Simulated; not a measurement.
All-electron calculation, scalar-relativistic Kohn-Sham, LDA (Slater exchange, VWN5 correlation), spin-polarised, spherical densities, finite nucleus; open shells are filled with parallel spins first (spin-orbit coupling, left out, can overturn this in heavy ions); Fermi nuclear charge, rms radius of each element as measured or else 0.836 A^(1/3) + 0.57 fm. Program: a radial shooting solver on a logarithmic mesh with Libxc functionals. Response by self-consistent Sternheimer equations with the Hartree and adiabatic LDA kernel, the relativistic mass of each level held fixed and spin-orbit coupling left out. For heavy and open-shell atoms this level of theory can miss by tens of per cent. Estimate the static dipole polarisabilities of Fm ([Rn] 5f12 7s2) and Es+ ([Rn] 5f11 7s1) and the C6 coefficients of the three pairs.

Answer. alpha = 109.2 and 47.01 bohr^3; C6 = 1503 (Fm-Fm), 769.6 (Fm-Es+), 411.1 (Es+-Es+) hartree bohr^6.

Run times: of two timed runs behind this, the shorter took 6.7 s of wall time and the longer 7 s, on one thread (processor not recorded).
